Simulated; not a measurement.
Reactions of `C[BH][Ga]([NH2])[OH]`.

Computed with an electronic-structure code on PBE0-D4/def2-TZVP structures; ΔE is electronic, products minus reactants. CBS: MP2 limit from def2 TZ/QZ plus the TZ coupled-cluster correction, frozen cores. This one scheme is used for every species. For Ga outer-core shells are correlated without core-valence functions, which leaves a few kJ/mol of doubt a bond. Scalar relativity is left out up to krypton. One conformer a species, not always the lowest.

(1) Order these by ΔE at CCSD(T)/CBS, lowest first. (Best estimate.)
A. `C[BH][Ga]([NH2])[OH]` + `C=C(C)F` → `C=C(F)BC` + `[CH3][Ga]([NH2])[OH]`
B. `C[BH][Ga]([NH2])[OH]` + `NCF` → `CBNCF` + `[NH2][GaH][OH]`
C. `C[BH][Ga]([NH2])[OH]` + `C[SiH](F)F` → `[CH3][Ga]([NH2])[OH]` + `CB[SiH](F)F`
D. `C[BH][Ga]([NH2])[OH]` + `N[SiH2][SiH2]Cl` → `[NH2][Ga]([NH2])[OH]` + `CB[SiH2][SiH2]Cl`
E. `C[BH][Ga]([NH2])[OH]` + `CCl` → `CBCl` + `[CH3][Ga]([NH2])[OH]`
F. `C[BH][Ga]([NH2])[OH]` + `CC[SiH2]C` → `CBC[SiH2]C` + `[CH3][Ga]([NH2])[OH]`
G. `C[BH][Ga]([NH2])[OH]` + `C=S` → `[NH2][GaH][OH]` + `CBC=S`
H. `C[BH][Ga]([NH2])[OH]` + `CNC` → `CBN(C)C` + `[NH2][GaH][OH]`

Largest T1 diagnostic: 0.019, for `CBC=S`.

## Answers

(1) E (-180.2 kJ/mol), H (-164.2 kJ/mol), B (-146.7 kJ/mol), F (-86.2 kJ/mol), A (-55.0 kJ/mol), G (-35.1 kJ/mol), D (+5.4 kJ/mol), C (+32.3 kJ/mol).

Wall times of runs on species here: PBE0-D4/def2-TZVP vibrational analysis (16 runs), 12 s to 3.3 min each. They ran on 2 to 4 threads of various AMD EPYC, Arm Neoverse and Intel Xeon processors (where recorded), plus one NVIDIA H100 GPU for 2 of the runs. Some shared hosts and GPUs; development build.
